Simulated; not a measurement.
Calculated with an electronic-structure code (gas phase, PBE0-D4/def2-TZVP geometries, no zero-point term in ΔE). CBS: MP2 limit from def2 TZ/QZ plus the TZ coupled-cluster correction, frozen cores. DFT in def2-TZVPP. B3LYP here is the variant with VWN-RPA as its local correlation; programs differ in this. For Se outer-core shells are correlated without core-valence functions, which leaves a few kJ/mol of doubt a bond. Scalar relativity is left out up to krypton. One conformer a species, not always the lowest.

Consider the redistribution: `O[SiH](S)CCl` + `N[SiH2][SiH2][SeH]` → `N[SiH2][SiH](O)S` + `ClC[SiH2][SeH]`.

```
         level  ΔE (kcal/mol)  difference from CCSD(T)/CBS
     r2SCAN-D4            3.6                          0.0
      B3LYP-D4            3.4                         -0.2
       ωB97X-V            3.5                         -0.1
       ωB97M-V            3.8                          0.2
        B2PLYP            3.0                         -0.6
           PBE            2.7                         -0.9
        r2SCAN            3.5                         -0.1
          PBE0            3.3                         -0.3
 HF/def2-TZVPP            3.2                         -0.4
CCSD/CBS(def2)            3.6                          0.0
   CCSD(T)/CBS            3.6                            0
```

Largest T1 diagnostic among the species: 0.012.

The D4 term adds +0.7 kcal/mol with B3LYP and +0.4 kcal/mol with PBE0; it sums over pairs of atoms, weighted by their polarisabilities, and B3LYP, whose exchange is more repulsive, gets the larger term.

CCSD(T)/CBS has its own doubt, a few kJ/mol and more with outer-core shells, so smaller differences from it don't rank the levels.

Wall times of runs on species here (9 to 12 atoms): PBE0-D4/def2-TZVPP single point (4 runs), 3.4 to 4.5 s each; B3LYP-D4/def2-TZVPP single point (4 runs), 5.5 to 6.5 s each; B97M-V/def2-TZVPP single point, 6 s; wB97M-V/def2-TZVPP single point (4 runs), 12 to 16 s each; PBE0-D4/def2-TZVP relaxation (4 runs), 28 s to 1.8 min each; CCSD(T)/def2-TZVPP single point (4 runs), 2.3 to 3.9 min each. They ran on 4 threads of various AMD EPYC and Arm Neoverse processors (where recorded). Some hosts were shared with other jobs. The program was a development build.
